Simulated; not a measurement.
All-electron atom: the berkelium ion Bk3+ in [Rn] 5f8. Method: scalar-relativistic Kohn-Sham, PBE, spin-unpolarised, spherical densities, finite nucleus; Fermi nuclear charge, rms radius 5.82 fm (estimated from 0.836 A^(1/3) + 0.57 fm); computed with a radial shooting solver on a logarithmic mesh with Libxc functionals.

Unscreened Slater integrals over Kohn-Sham orbitals (eV).

\begin{tabular}{lr}
integral & value \\ \hline
F0(5f,5f) & 21.388 \\
F2(5f,5f) & 10.590 \\
F4(5f,5f) & 6.8982 \\
F6(5f,5f) & 5.0582 \\
F0(5f,6p) & 17.021 \\
F2(5f,6p) & 7.5405 \\
G2(5f,6p) & 4.9522 \\
G4(5f,6p) & 3.6598 \\
F0(5f,6s) & 19.614 \\
G3(5f,6s) & 6.1625 \\
F0(5f,5d) & 24.980 \\
F2(5f,5d) & 11.874 \\
F4(5f,5d) & 7.6630 \\
G1(5f,5d) & 14.152 \\
G3(5f,5d) & 8.7501 \\
G5(5f,5d) & 6.2478 \\
F0(6p,6p) & 15.088 \\
F2(6p,6p) & 8.2767 \\
F0(6p,6s) & 16.497 \\
G1(6p,6s) & 10.196 \\
F0(6p,5d) & 18.425 \\
F2(6p,5d) & 6.0712 \\
G1(6p,5d) & 1.7299 \\
G3(6p,5d) & 1.6625 \\
F0(6s,6s) & 18.616 \\
F0(6s,5d) & 21.924 \\
G2(6s,5d) & 3.7476 \\
F0(5d,5d) & 31.041 \\
F2(5d,5d) & 16.428 \\
F4(5d,5d) & 11.208 \\
\end{tabular}

Derived for the open shells (J is the average intra-shell exchange parameter used in DFT+U). 5f: F4/F2 = 0.651, F6/F2 = 0.478, J = (286 F2 + 195 F4 + 250 F6)/6435 = 0.8762 eV.

Time and hardware: the run behind this took 0.17 s of wall time on one thread (processor not recorded).
